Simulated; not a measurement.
Reactions of C3H5N, SMILES `C#CNC`.

Gas-phase electronic energies from the program, PBE0-D4/def2-TZVP geometries. CCSD(T)/CBS is the MP2 limit (def2-TZVPP, def2-QZVPP) plus CCSD(T) − MP2 in def2-TZVPP, frozen cores. This one scheme is used for every species. For Ge outer-core shells are correlated without core-valence functions, which leaves a few kJ/mol of doubt a bond. Scalar relativity is left out up to krypton. Each species was taken in one conformer, which may not be the lowest.

Task: Order these by ΔE at CCSD(T)/CBS, lowest first. (An estimate is asked.)
A. `C#CNC` + `[CH3][Ge][NH2]` → `C[CH2][Ge][NH2]` + `C#CN`
B. `C#CNC` + `CC(O)O` → `C#COC(C)O` + CH₃NH₂
C. `C#CNC` + `OCF` → `C#COCF` + CH₃NH₂
D. `C#CNC` + `OC1=NC1` → `COC1=NC1` + `C#CN`

Result: A (-18.4 kJ/mol), D (+9.5 kJ/mol), B (+46.7 kJ/mol), C (+64.4 kJ/mol).

Largest T1 diagnostic: 0.014, for `[CH3][Ge][NH2]`.

Wall-clock times of runs on species here: CCSD(T)/def2-QZVPP single point (2 runs), 14 s to 2.9 min each. They ran on 2 threads of AMD EPYC 7R13 (where recorded), plus one NVIDIA H100 GPU for one of the runs. Some shared hosts and GPUs; development build.
